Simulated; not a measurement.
Consider the ligand exchange at a B–C bond: `BC(F)BC` + `O[SiH2]F` → `BO[SiH2]F` + `CBCF`.

Program: an electronic-structure code. Geometries: PBE0-D4/def2-TZVP. ΔE: electronic, gas phase. CCSD(T)/CBS adds triple-zeta CCSD(T) − MP2 to the extrapolated MP2 energy (def2 sets, frozen cores). Functionals use def2-TZVPP. B3LYP here is the variant with VWN-RPA as its local correlation; programs differ in this. Each species was taken in one conformer, which may not be the lowest.

`BC(F)BC`:

Cartesian coordinates in Å:
```
B 1.538 -0.288 -0.814
C 0.983 0.013 0.593
F 1.853 0.714 1.424
B -0.461 0.614 0.536
C -1.650 -0.126 -0.138
H 2.575 0.181 -1.172
H 0.905 -0.994 -1.541
H 0.813 -0.992 1.035
H -0.621 1.691 1.036
H -1.968 0.463 -1.009
H -1.446 -1.143 -0.476
H -2.521 -0.133 0.526
```

`O[SiH2]F`:

Z-matrix (Å, degrees):
```
Si
F 1 1.596
O 1 1.630 2 111.0
H 1 1.482 2 106.0 3 121.4
H 1 1.474 2 108.2 3 -116.3
H 3 0.958 1 119.1 2 71.8
```

`BO[SiH2]F`:

Z-matrix (Å, degrees):
```
Si
O 1 1.641
F 1 1.589 2 107.9
H 1 1.479 2 110.5 3 118.0
H 1 1.474 2 108.0 3 -116.7
B 2 1.352 1 132.4 3 -107.2
H 6 1.197 2 118.0 1 178.1
H 6 1.203 2 119.8 1 -2.2
```

`CBCF`:

```xyz
10

C     0.420    1.013    0.824
B     0.133    0.281   -0.518
C    -0.484   -1.149   -0.514
F    -0.700   -1.715   -1.761
H    -0.118    1.969    0.840
H     0.166    0.458    1.730
H     1.479    1.291    0.871
H     0.384    0.814   -1.562
H    -1.444   -1.134    0.026
H     0.162   -1.829    0.063
```

| level | ΔE (kJ/mol) | difference from CCSD(T)/CBS |
| --- | --- | --- |
| PBE-D4 | -104.0 | 11.1 |
| r2SCAN-D4 | -109.5 | 5.6 |
| PBE0-D4 | -108.3 | 6.8 |
| B3LYP-D4 | -117.4 | -2.3 |
| ωB97X-V | -113.7 | 1.4 |
| B2PLYP | -119.8 | -4.7 |
| PBE | -105.5 | 9.6 |
| MP2/def2-TZVPP | -116.6 | -1.5 |
| SCS-MP2/def2-TZVPP | -121.4 | -6.3 |
| CCSD/def2-TZVPP | -118.8 | -3.7 |
| CCSD(T)/def2-TZVPP | -116.7 | -1.6 |
| HF/def2-QZVPP | -136.1 | -21.0 |
| SCS-MP2/def2-QZVPP | -121.0 | -5.9 |
| HF/CBS(def2) | -136.2 | -21.1 |
| MP2/CBS(def2) | -115.0 | 0.1 |
| CCSD/CBS(def2) | -117.3 | -2.2 |
| CCSD(T)/CBS | -115.1 | 0 |

Largest T1 diagnostic among the species: 0.013.

In def2-TZVPP, CCSD(T) changes the Hartree–Fock value by +18.0 kJ/mol (the triples alone add +2.2 kJ/mol) and MP2 changes it by +18.1 kJ/mol. From PBE to PBE0 (25 % exact exchange), in def2-TZVPP and without D4, ΔE moves by −4.1 kJ/mol.

CCSD(T)/CBS has its own doubt, a few kJ/mol and more with outer-core shells, so smaller differences from it don't rank the levels.

Wall-clock times of runs on species here (6 to 12 atoms): PBE-D4/def2-TZVPP single point (4 runs), 1.5 to 3.3 s each on 2 to 4 threads; B3LYP-D4/def2-TZVPP single point (4 runs), 2.2 to 4.6 s each on 2 to 4 threads; r2SCAN-D4/def2-TZVPP single point (4 runs), 2.9 to 5.5 s each on 2 to 4 threads; MP2/def2-QZVPP single point (4 runs), 7.5 to 39 s each on 2 to 4 threads; PBE0-D4/def2-TZVP relaxation (4 runs), 12 to 34 s each on 2 to 4 threads; PBE0-D4/def2-TZVP vibrational analysis (3 runs), 38 to 92 s each on 2 threads. They ran on Arm Neoverse V1 or Intel Xeon Platinum 8559C (where recorded). Some hosts were shared, and the program was a development build.
